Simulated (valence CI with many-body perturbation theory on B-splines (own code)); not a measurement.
Values are calculated unless marked as measured or tabulated.
## Sg83+: input, log and results

The program does CI of the valence electrons with many-body perturbation theory for a frozen closed Dirac-Fock core.

Command, and the settings that its task file holds:

```sh
python run_cv.py task.json out
```

```
atom Sg  Z=106  mass_number=269  rms_radius_fm=5.9666
core [Ar] 3d1
valence 3d5
avg = 1
basis = S
breit = 1
cap = 10000
capref = 1200
cscale = 1
de = 0.0
dress = 0
eps = 2e-08
extrap = 1
h = 0.27
hh = 1
l2 = 3
lcore = 6
maxit = 60
n2 = 5
natural = 1
nlev = 21
nno = [3, 3, 3, 3, 1]
nroot = 26
nsp = [3, 3, 2, 2, 0]
pt2 = 1
qed = 1
rpa = 1
s1 = 1
s2 = 1
s3 = 1
screen = 1
tol = 2e-05
whole = 1
```

Task: What became of the run, and why?

Result: It gave no result: the perturbation theory needs a core of closed shells. The program said: "the core must hold closed shells only".
